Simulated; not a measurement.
Program: an electronic-structure code. Geometries: PBE0-D4/def2-TZVP. ΔE: electronic, gas phase. CCSD(T)/CBS adds triple-zeta CCSD(T) − MP2 to the extrapolated MP2 energy (def2 sets, frozen cores). DFT in def2-TZVPP. B3LYP here is the variant with VWN-RPA as its local correlation; programs differ in this. def2 core potentials past Kr. For In outer-core shells are correlated without core-valence functions, which leaves a few kJ/mol of doubt a bond. Each species was taken in one conformer, which may not be the lowest.

`[CH3][In]([F])[Cl]` + `C=CC(O)F` → `[CH3][In]([OH])[F]` + `C=CC(F)Cl`  (formal exchange of groups at the In–Cl bond)

| level | ΔE (kJ/mol) | difference from CCSD(T)/CBS |
| --- | --- | --- |
| PBE-D4 | 100.7 | -1.0 |
| r2SCAN-D4 | 108.1 | 6.4 |
| PBE0-D4 | 112.6 | 10.9 |
| B3LYP-D4 | 107.1 | 5.4 |
| ωB97X-V | 111.5 | 9.8 |
| B2PLYP | 105.7 | 4.0 |
| PBE | 101.5 | -0.2 |
| PBE0 | 113.2 | 11.5 |
| MP2/def2-TZVPP | 101.8 | 0.1 |
| CCSD/def2-TZVPP | 111.6 | 9.9 |
| CCSD(T)/def2-TZVPP | 107.0 | 5.3 |
| HF/def2-QZVPP | 135.4 | 33.7 |
| MP2/def2-QZVPP | 98.2 | -3.5 |
| SCS-MP2/def2-QZVPP | 99.7 | -2.0 |
| HF/CBS(def2) | 135.2 | 33.5 |
| MP2/CBS(def2) | 96.5 | -5.2 |
| CCSD(T)/CBS | 101.7 | 0 |

Largest T1 diagnostic among the species: 0.016.

From PBE to PBE0 (25 % exact exchange), in def2-TZVPP and without D4, ΔE moves by +11.8 kJ/mol. In def2-TZVPP, CCSD(T) changes the Hartree–Fock value by −29.8 kJ/mol (the triples alone add −4.5 kJ/mol) and MP2 changes it by −35.0 kJ/mol.

CCSD(T)/CBS has its own doubt, a few kJ/mol and more with outer-core shells, so smaller differences from it don't rank the levels.

Wall times of runs on species here (7 to 10 atoms): PBE-D4/def2-TZVPP single point (4 runs), 1.7 to 3 s each; r2SCAN-D4/def2-TZVPP single point (4 runs), 3.2 to 5.5 s each; MP2/def2-QZVPP single point (4 runs), 11 to 24 s each; PBE0-D4/def2-TZVP vibrational analysis (3 runs), 81 s to 2.5 min each. They ran on 2 to 4 threads of AMD EPYC 7B13 or Arm Neoverse V2 (where recorded). Some hosts were shared with other jobs. The program was a development build.
